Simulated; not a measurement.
Bh V, configuration [Rn] 5f14 6d2 6f1 (not the ground configuration).

Method: scalar-relativistic Kohn-Sham, BP86, spin-unpolarised, spherical densities, finite nucleus; Fermi nuclear charge, rms radius 5.97 fm (estimated from 0.836 A^(1/3) + 0.57 fm); computed with a radial shooting solver on a logarithmic mesh with Libxc functionals.

Energy parts (hartree):
| part | energy |
|---|---|
| total | -41479.0493 |
| kinetic | 52902.6011 |
| electron-nucleus | -108576.9064 |
| Hartree | 14822.3127 |
| exchange-correlation | -627.0567 |

Orbitals (lengths in bohr, moments of r in powers of bohr):
| orbital | occ. | eigenvalue (hartree) | <1/r> | <r^4> |
|---|---|---|---|---|
| 1s | 2 | -6244.699 | 166.8 | 8.306e-08 |
| 2s | 2 | -1244.603 | 39.42 | 0.00001044 |
| 2p | 6 | -965.0844 | 29.47 | 0.00001160 |
| 3s | 2 | -330.3152 | 14.21 | 0.0003688 |
| 3p | 6 | -255.1716 | 11.50 | 0.0005118 |
| 3d | 10 | -204.9276 | 10.43 | 0.0004074 |
| 4s | 2 | -92.91058 | 6.229 | 0.006967 |
| 4p | 6 | -68.54060 | 5.192 | 0.01076 |
| 4d | 10 | -49.39652 | 4.662 | 0.01311 |
| 4f | 14 | -30.94520 | 4.313 | 0.01239 |
| 5s | 2 | -24.08532 | 2.927 | 0.1055 |
| 5p | 6 | -16.09684 | 2.433 | 0.1870 |
| 5d | 10 | -9.29911 | 2.064 | 0.3368 |
| 6s | 2 | -5.31162 | 1.288 | 2.095 |
| 6p | 6 | -3.29720 | 1.002 | 5.110 |
| 5f | 14 | -3.06618 | 1.583 | 1.120 |
| 6d | 2 | -1.69320 | 0.7137 | 19.21 |
| 7s | 0 | -1.61228 | 0.5506 | 49.80 |
| 7p | 0 | -1.15249 | 0.4314 | 125.7 |
| 6f | 1 | -0.72134 | 0.3715 | 221.0 |

The highest occupied level is 6f at -19.629 eV. The configuration is held as typed, so some empty levels lie below it. Summed over all electrons, <r^2> = 54.73 bohr^2, which gives a Langevin (diamagnetic) susceptibility term of -43.3 x 10^-6 cm^3/mol.

Time and hardware: the run behind this took 0.23 s of wall time on one thread (processor not recorded).
